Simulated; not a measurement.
Reactions of BH$_{6}$NOSi, SMILES `OBN[SiH3]`.

Computed with an electronic-structure code on PBE0-D4/def2-TZVP structures; ΔE is electronic, products minus reactants. CBS: MP2 limit from def2 TZ/QZ plus the TZ coupled-cluster correction, frozen cores. This one scheme is used for every species. Functionals use def2-TZVPP. For Ga outer-core shells are correlated without core-valence functions, which leaves a few kJ/mol of doubt a bond. Scalar relativity is left out up to krypton. Each species was taken in one conformer, which may not be the lowest. Close contacts that the SMILES don't draw, and that count in the energies: S···B 2.14 Å in `BCSBO`; Ga···O 2.21 Å in `OB[NH][GaH2]`.

```json
{"reaction": "`OBN[SiH3]` + `BCS` → `BCSBO` + `N[SiH3]`", "PBE-D4 (kJ/mol)": "-5", "PBE0-D4 (kJ/mol)": "4", "CCSD(T)/CBS(def2) (kJ/mol)": "14"}
{"reaction": "`OBN[SiH3]` + `C=NCS` → `OB/C=N/CS` + `N[SiH3]`", "PBE-D4 (kJ/mol)": "102", "PBE0-D4 (kJ/mol)": "105", "CCSD(T)/CBS(def2) (kJ/mol)": "106"}
{"reaction": "`OBN[SiH3]` + CH₃NH₂ → `CNBO` + `N[SiH3]`", "PBE-D4 (kJ/mol)": "-7", "PBE0-D4 (kJ/mol)": "-6", "CCSD(T)/CBS(def2) (kJ/mol)": "-3"}
{"reaction": "`OBN[SiH3]` + `FCS` → `FCS[SiH3]` + `NBO`", "PBE-D4 (kJ/mol)": "-17", "PBE0-D4 (kJ/mol)": "-15", "CCSD(T)/CBS(def2) (kJ/mol)": "-7"}
{"reaction": "`OBN[SiH3]` + CH₃NH₂ → `CN[SiH3]` + `NBO`", "PBE-D4 (kJ/mol)": "-2", "PBE0-D4 (kJ/mol)": "-1", "CCSD(T)/CBS(def2) (kJ/mol)": "2"}
{"reaction": "`OBN[SiH3]` + `[NH2][GaH2]` → `OB[NH][GaH2]` + `N[SiH3]`", "PBE-D4 (kJ/mol)": "24", "PBE0-D4 (kJ/mol)": "19", "CCSD(T)/CBS(def2) (kJ/mol)": "20"}
{"reaction": "`OBN[SiH3]` + `CS[Si]O` → `CS[Si]O[SiH3]` + `NBO`", "PBE-D4 (kJ/mol)": "-43", "PBE0-D4 (kJ/mol)": "-44", "CCSD(T)/CBS(def2) (kJ/mol)": "-46"}
{"reaction": "`OBN[SiH3]` + `BOC` → `BOC[SiH3]` + `NBO`", "PBE-D4 (kJ/mol)": "53", "PBE0-D4 (kJ/mol)": "58", "CCSD(T)/CBS(def2) (kJ/mol)": "65"}
{"reaction": "`OBN[SiH3]` + `[SiH2]1SS1` → `OB[SiH]1SS1` + `N[SiH3]`", "PBE-D4 (kJ/mol)": "113", "PBE0-D4 (kJ/mol)": "120", "CCSD(T)/CBS(def2) (kJ/mol)": "127"}
{"reaction": "`OBN[SiH3]` + ethane → `CCBN[SiH3]` + H₂O", "PBE-D4 (kJ/mol)": "125", "PBE0-D4 (kJ/mol)": "126", "CCSD(T)/CBS(def2) (kJ/mol)": "124"}
```

Largest T1 diagnostic: 0.015, for `OB[SiH]1SS1`.

Wall times of runs on species here (3 to 15 atoms): PBE-D4/def2-TZVPP single point (23 runs), 0.25 to 4.6 s each on 2 to 4 threads; PBE0-D4/def2-TZVPP single point (23 runs), 0.2 to 5.5 s each on 2 to 4 threads; PBE0-D4/def2-TZVP relaxation (23 runs), 0.8 to 80 s each on 2 to 4 threads; CCSD(T)/def2-TZVPP single point (23 runs), 0.3 s to 7.7 min each on 2 to 4 threads, plus one NVIDIA H100 GPU for one of the runs; PBE0-D4/def2-TZVP vibrational analysis (19 runs), 0.8 s to 2.8 min each on 2 to 4 threads. They ran on various AMD EPYC, Arm Neoverse and Intel Xeon processors (where recorded). Some hosts and some GPUs were shared, and the program was a development build.
